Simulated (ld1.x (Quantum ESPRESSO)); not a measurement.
**Before and after: TM potential for Ra (Z = 88)**

| Property | Result |
| --- | --- |
| Element | radium |
| Generator | ld1.x (Quantum ESPRESSO) 7.5 |
| Type | norm-conserving Troullier–Martins (Kleinman–Bylander form) |
| Functional | BLYP |
| Relativity | scalar-relativistic |
| Frozen core | [Xe] 4f14 5d10 6s2 |
| Valence charge | 8 |
| Reference configuration | 6p6 6d0 7s0 7p0 (charge +2) |
| Partial waves | 6p (bound): rc 2.80 bohr; 6d (bound, empty): rc 3.55 bohr; 7s (bound, empty): rc 3.65 bohr |
| Local potential | the s channel |
| Core correction | a·sin(br)/r model core, default radius (core density twice the valence density) |

Change: reference 6p6 6d0 7s2 7p0.

Cutoffs: the cutoffs (Ry, on a coarse ladder) from which the occupation-weighted sum of valence levels, in a spherical-Bessel basis at the reference potential, stays within 10 and 1 mRy of its value at 400 Ry; they do not see the model core or the augmentation charge, which bear on the density cutoff. Errors are all-electron minus pseudo energies relative to the spin-unpolarised reference configuration.

Problem. What does the change do?

Solution. The potential gets neither clearly harder nor softer (15 Ry and 25 Ry → 15 Ry and 25 Ry); neither file shows a bound ghost.

| quantity | base | changed |
| --- | --- | --- |
| cutoff, loose | 15 Ry | 15 Ry |
| cutoff, tight | 25 Ry | 25 Ry |
| bound ghosts | none | none |
| largest error over its own tests, meV | -471 | -506 |
| s: phases at 3.97 bohr within 0.05 rad from the reference energy up to (Ry; the scan ends near 5) | 0.3 | 0.9 |
| p: phases at 3.97 bohr within 0.05 rad from the reference energy up to (Ry; the scan ends near 5) | -1.1 | -0.3 |
| d: phases at 3.97 bohr within 0.05 rad from the reference energy up to (Ry; the scan ends near 5) | 0.3 | 1.1 |

Timing: of two timed runs behind this, the shorter needed 2.6 s of wall time and the longer 4.4 s, on one thread (processor not recorded).
